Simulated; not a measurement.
Results at the PBE0-D4/def2-TZVP geometry: LUMO energy (PBE/def2-TZVPP) -1.90 eV; HOMO energy (ωB97M-V/def2-TZVPP) -9.51 eV; HOMO energy (PBE0/def2-TZVPP) -7.33 eV.

Each molecule was computed in one conformer, which needn't be the lowest.

Q: Which molecule gave them?
A. `C=C([SiH3])C=S`
B. `C=C1C[SiH2]S1`
C. `[OH][Ge]1([OH])[CH2][CH2]1`
D. `S[SiH2]C1=CC1`

A: D. The others give `C=C([SiH3])C=S`: -3.70, -8.80, -6.58; `C=C1C[SiH2]S1`: -1.13, -8.54, -6.45; `[OH][Ge]1([OH])[CH2][CH2]1`: -1.19, -8.66, -6.47.

Wall-clock times of runs on species here: PBE0-D4/def2-TZVP relaxation (4 runs), 14 to 81 s each. They ran on 4 threads of AMD EPYC 9R45 or Arm Neoverse V1. Shared hosts; development build.
